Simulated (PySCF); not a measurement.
C2H12Ge2O2Si, SMILES C[Si](C)([O][GeH3])[O][GeH3] (GFN2-xTB optimised geometry):

```
19

Ge     1.582    -0.786     1.273
O      0.467    -1.176     0.000
Si    -1.181    -1.176     0.000
C     -1.829    -2.192     1.465
C     -1.819     0.612     0.000
O     -1.554    -1.907    -1.406
Ge    -0.414    -2.480    -2.604
H      2.900    -0.734     0.572
H      1.186     0.535     1.865
H      1.517    -1.874     2.303
H     -1.507    -1.743     2.401
H     -2.912    -2.238     1.470
H     -1.453    -3.211     1.437
H     -1.416     1.176    -0.837
H     -2.900     0.641    -0.071
H     -1.530     1.120     0.915
H     -1.339    -3.018    -3.651
H      0.437    -3.547    -1.990
H      0.397    -1.322    -3.092
```

Computed with PBE0/def2-SVP (PySCF).

### Question
What are the frontier orbital energies and the dipole moment?

### Answer
HOMO-2 -8.72 eV, HOMO-1 -8.51 eV, HOMO -7.62 eV, LUMO 0.41 eV, LUMO+1 1.02 eV; dipole moment 1.60 D.

On the same geometry PBE/def2-SVP (PySCF) gives HOMO-2 -7.17 eV, HOMO-1 -6.92 eV, HOMO -6.20 eV, LUMO -0.43 eV, LUMO+1 0.13 eV; dipole moment 1.47 D.

Meta-Löwdin charges at PBE0/def2-SVP: Ge1 0.63, O2 -0.79, Si3 1.25, C4 -0.58, C5 -0.58, O6 -0.79, Ge7 0.63, H8 -0.07, H9 -0.08, H10 -0.08, H11 0.11, H12 0.12, H13 0.12, H14 0.12, H15 0.12, H16 0.11, H17 -0.08, H18 -0.08, H19 -0.08.
